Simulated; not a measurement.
A structure drawn as `C[CH]1[SiH2][GeH2]1`, with this starting geometry:

Cartesian coordinates in Å:
```
C -0.253 -1.428 -0.246
C -0.260 -0.181 0.542
Si 1.319 0.686 0.446
Ge -0.714 1.421 -0.472
H -1.355 -1.797 -0.382
H 0.248 -2.277 0.340
H 0.189 -1.356 -1.224
H -0.740 -0.177 1.584
H 2.327 0.209 -0.520
H 1.685 1.530 1.643
H -0.892 0.985 -2.018
H -1.555 2.385 0.305
```

Total charge 0; spin multiplicity 1.

(1) Does it keep its bonds when the program relaxes it at PBE-D4/def2-SVP and then PBE0-D4/def2-TZVP?

(2) Give the relaxed structure. (Estimate.)

Atoms count as bonded under 1.1 times the sum of their covalent radii (H–H under 0.85 Å, pairs among N, O and F under 1.55 Å), and a drawn bond as lost past 1.3 times.

Answers

(1) Yes, every drawn bond is still there and no new one forms.

(2) The calculation gave: 
Z-matrix (Å, degrees):
```
C
C 1 1.514
H 1 1.094 2 111.6
H 1 1.095 2 111.4 3 -120.5
H 1 1.093 2 111.6 3 119.9
Si 2 1.888 1 121.7 3 -161.9
Ge 2 2.012 1 120.4 3 -75.1
H 2 1.091 1 113.4 3 58.7
H 6 1.483 2 118.4 1 -132.0
H 6 1.483 2 115.7 1 6.4
H 7 1.530 2 115.8 1 129.2
H 7 1.531 2 114.3 1 -6.3
```
No frequency check was run.

Wall time of a run on this molecule (12 atoms): PBE0-D4/def2-TZVP relaxation, 18 s. It ran on 4 threads of Intel Xeon 6975P-C. The host was shared, and the program was a development build.
